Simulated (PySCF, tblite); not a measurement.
Isomers of C6H8NP. Computed values, GFN2-xTB/tblite, gas phase, harmonic and unscaled. Against measured fundamentals such values can be off by several per cent, at times by over 20. One conformer each.

Electronic energies: PBE0/pcSseg-1 single points on the GFN2-xTB geometries (PySCF, gas phase).

| SMILES | electronic energy, lowest = 0 (kcal/mol) |
| --- | --- |
| Cc1nccpc1C | 0.2 |
| CCc1cnccp1 | 4.3 |
| N#CCP1C=CCC1 | 14.9 |
| Cc1ccpc(C)n1 | 0.0 |

Q: How do GFN2-xTB zero-point energies change the relative energies?

A: 
| SMILES | ZPE (kcal/mol) | of it from modes above 1550 cm⁻¹ | electronic (kcal/mol) | with ZPE, lowest = 0 (kcal/mol) | lowest mode (cm⁻¹) | rings |
| --- | --- | --- | --- | --- | --- | --- |
| Cc1ccpc(C)n1 | 77.7 | 34.6 | 0.0 | 0.0 | 11 | 1 |
| Cc1nccpc1C | 78.2 | 34.5 | 0.2 | 0.7 | 103 | 1 |
| CCc1cnccp1 | 78.7 | 34.4 | 4.3 | 5.3 | 39 | 1 |
| N#CCP1C=CCC1 | 77.2 | 40.0 | 14.9 | 14.4 | 52 | 1 |

The zero-point energies span 1.5 kcal/mol, from `N#CCP1C=CCC1` to `CCc1cnccp1`. The order is unchanged.

Q: And how do the electronic energies of GFN2-xTB itself compare?

A: `Cc1ccpc(C)n1` 0.0; `Cc1nccpc1C` 0.7; `CCc1cnccp1` 5.3; `N#CCP1C=CCC1` 25.6 kcal/mol, lowest = 0. Against the energies above, taken from the same isomer `Cc1ccpc(C)n1`, the largest difference is 10.7 kcal/mol.

Q: What do entropy and thermal enthalpy add at 298.15 K and 1 bar (rigid rotor, harmonic oscillator, one conformer each)?

A: 
| SMILES | point group | symmetry number | S (cal/(mol K)) | H − H(0) (kcal/mol) | ZPE + H − H(0) − TS (kcal/mol) |
| --- | --- | --- | --- | --- | --- |
| Cc1nccpc1C | Cs | 1 | 88.0 | 5.73 | 57.7 |
| CCc1cnccp1 | C1 | 1 | 89.3 | 5.64 | 57.7 |
| N#CCP1C=CCC1 | C1 | 1 | 90.7 | 5.90 | 56.0 |

Not tabulated: `Cc1ccpc(C)n1` (lowest mode only 10 cm⁻¹).

Wall-clock times with 16 atoms in the input, where recorded: PBE0/pcSseg-1 NMR shielding in PySCF (4 runs), 24 to 78 s each. They ran on one thread of Arm Neoverse N1 or Arm Neoverse V1 (where recorded). Some hosts were shared with other jobs.
